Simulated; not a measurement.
Problem. All-electron atom: the darmstadtium ion Ds68+ in [Kr] 4d6. All-electron calculation, Dirac Kohn-Sham, PBE, spin-unpolarised, spherical densities, point nucleus; open shells fill j = l - 1/2 first. Program: a radial shooting solver on a logarithmic mesh with Libxc functionals. Some entries of the table are withheld. Estimate them.

orbital  occ.  eigenvalue (eV)  <1/r> (bohr^-1)
1s1/2       2        -187685.5            182.8
2s1/2       2        -41132.70              (1)
2p1/2       2        -39949.19            48.13
2p3/2       4        -30106.71            28.15
3s1/2       2        -13903.64            17.15
3p1/2       2              (2)            16.94
3p3/2       4              (3)            11.63
3d3/2       4        -10274.56            11.49
3d5/2       6        -9848.336            10.68
4s1/2       2        -6426.415            7.837
4p1/2       2        -6196.845            7.708
4p3/2       4        -5381.394            5.859
4d3/2       4              (4)            5.729
4d5/2       2              (5)            5.437

Solution. 
(1) 2s1/2 <1/r> (bohr^-1): 48.53
(2) 3p1/2 eigenvalue (eV): -13394.83
(3) 3p3/2 eigenvalue (eV): -10966.50
(4) 4d3/2 eigenvalue (eV): -5066.629
(5) 4d5/2 eigenvalue (eV): -4920.582

The calculation behind this took 0.1 s on one thread (processor not recorded).
